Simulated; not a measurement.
`[CH3][SnH]([AlH2])[SiH3]` + H₂ → `[CH3][SnH2][SiH3]` + `[AlH3]` at 500 K and 1 bar (hydrogenolysis of the Sn–Al bond).

Computed with an electronic-structure code on PBE0-D4/def2-TZVP structures; ΔE is electronic, products minus reactants. CCSD(T)/CBS is the MP2 limit (def2-TZVPP, def2-QZVPP) plus CCSD(T) − MP2 in def2-TZVPP, frozen cores. This one scheme is used for every species. Elements past krypton have def2 core potentials. For Sn outer-core shells are correlated without core-valence functions, which leaves a few kJ/mol of doubt a bond.

| species | CCSD(T)/CBS energy (Eh) | H − E (kJ/mol) | S (J/(mol·K)) |
| --- | --- | --- | --- |
| `[CH3][SnH]([AlH2])[SiH3]` | -788.57268 | 276.6 | 521.9 |
| H₂ | -1.17544 | 41.0 | 145.5 |
| `[CH3][SnH2][SiH3]` | -545.95552 | 243.6 | 429.7 |
| `[AlH3]` | -243.78045 | 68.7 | 232.2 |

H − E and S are ideal-gas, rigid-rotor, harmonic terms from PBE0-D4/def2-TZVP, for one conformer and one mirror image of each species. For small species the MP2-based limit differs from directly extrapolated CCSD(T) by up to some mEh (0.8 for H₂); such offsets cancel only in part. 1 Eh = 2625.50 kJ/mol, R = 8.31446 J/(mol·K).

Question: By hand: ΔE, ΔH, ΔS and ΔG.

Answer: ΔE = (-545.95552) + (-243.78045) − (-788.57268) − (-1.17544) = 0.01215 Eh = 31.9 kJ/mol. Δ(H − E) = 243.6 + 68.7 − 276.6 − 41.0 = -5.3, so ΔH = 26.6 kJ/mol. ΔS = 429.7 + 232.2 − 521.9 − 145.5 = -5.5 J/(mol·K). ΔG = 26.6 − 500 × (-5.5)/1000 = 29.4 kJ/mol.

Question: By hand: the equilibrium constant, and the temperature at which ΔG would vanish if ΔH and ΔS stayed fixed.

Answer: log₁₀ K = −ΔG/(RT ln 10) = -3.1. ΔH and −TΔS have one sign here, so there is no such temperature.

The number of gas molecules stays the same, so ΔS is small and ΔH decides. A doubt of 5 kJ/mol in ΔE shifts log₁₀ K by 0.5 here. Other conformers and mirror images would add mixing entropy, several J/(mol·K) or more a flexible species. Modes under 60 cm⁻¹, often nearly free rotors, make the harmonic entropy too high. These are equilibria of isolated gas molecules and say nothing of rates. Largest T1 diagnostic: 0.012 (customary marks: 0.02 for closed shells, 0.045 for open ones).

ΔS is within the doubt of such terms, so its sign, and with it that verdict, could turn.

Wall times of runs on species here (2 to 13 atoms): PBE0-D4/def2-TZVPP single point (4 runs), 0.05 to 3.3 s each on 2 to 4 threads; CCSD(T)/def2-QZVPP single point (2 runs), 0.15 to 4.9 s each on 2 threads; PBE0-D4/def2-TZVP relaxation (4 runs), 0.15 to 50 s each on 2 to 4 threads; MP2/def2-QZVPP single point (2 runs), 18 to 24 s each on 4 threads; PBE0-D4/def2-TZVP vibrational analysis (4 runs), 0.15 s to 3.9 min each on 2 to 4 threads; CCSD(T)/def2-TZVPP single point (4 runs), 0.1 s to 2.8 min each on 2 to 4 threads. The processor was Intel Xeon Platinum 8488C (where recorded). Some hosts were shared with other jobs. The program was a development build.
